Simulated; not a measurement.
Reactions of BH₇OSi₂, SMILES `B[SiH](O)[SiH3]`.

Calculated with an electronic-structure code (gas phase, PBE0-D4/def2-TZVP geometries, no zero-point term in ΔE). CBS: MP2 limit from def2 TZ/QZ plus the TZ coupled-cluster correction, frozen cores. This one scheme is used for every species. DFT in def2-TZVPP. For Br, Se outer-core shells are correlated without core-valence functions, which leaves a few kJ/mol of doubt a bond. Scalar relativity is left out up to krypton. One conformer a species, not always the lowest.

```
                                                          reaction  CCSD(T)/CBS(def2) (kJ/mol)
  `B[SiH](O)[SiH3]` + `OC[SiH2]S` → `[SiH3]OC[SiH2]S` + `B[SiH2]O`                         -84
      `B[SiH](O)[SiH3]` + `CC[Si]O` → `CC[Si]O[SiH3]` + `B[SiH2]O`                           ?
     `B[SiH](O)[SiH3]` + `O[SiH3]` → `O[SiH]([SiH3])O[SiH3]` + BH₃                        -139
`B[SiH](O)[SiH3]` + `CCO[SiH3]` → `BC(C)O[SiH3]` + `O[SiH2][SiH3]`                           ?
   `B[SiH](O)[SiH3]` + `FCC(F)Br` → `BCC(F)Br` + `O[SiH](F)[SiH3]`                        -273
               `B[SiH](O)[SiH3]` + CH₃SH → `CS[SiH3]` + `B[SiH2]O`                         -52
              `B[SiH](O)[SiH3]` + `NCS` → `BSCN` + `O[SiH2][SiH3]`                           ?
      `B[SiH](O)[SiH3]` + `C=C(N)S` → `C=C(N)S[SiH3]` + `B[SiH2]O`                         -59
     `B[SiH](O)[SiH3]` + `O=C[SeH]` → `B[Se]C=O` + `O[SiH2][SiH3]`                        -113
        `B[SiH](O)[SiH3]` + `C=CBr` → `BC(=C)Br` + `O[SiH2][SiH3]`                         -47
```

(1) Fill in the missing values. (Estimate.)

Largest T1 diagnostic: 0.016, for `B[Se]C=O`.

Results:

(1) The calculation gave: `B[SiH](O)[SiH3]` + `CC[Si]O` → `CC[Si]O[SiH3]` + `B[SiH2]O`: -90.3 kJ/mol; `B[SiH](O)[SiH3]` + `CCO[SiH3]` → `BC(C)O[SiH3]` + `O[SiH2][SiH3]`: -7.0 kJ/mol; `B[SiH](O)[SiH3]` + `NCS` → `BSCN` + `O[SiH2][SiH3]`: -125.0 kJ/mol.

Wall-clock times of runs on species here (4 to 14 atoms): PBE0-D4/def2-TZVPP single point (25 runs), 0.35 to 10 s each on 2 to 4 threads; PBE0-D4/def2-TZVP vibrational analysis (23 runs), 3.5 s to 5 min each on 2 to 4 threads, plus one NVIDIA H100 GPU for one of the runs. They ran on various AMD EPYC, Arm Neoverse and Intel Xeon processors (where recorded). Some hosts and some GPUs were shared with other jobs. The program was a development build.
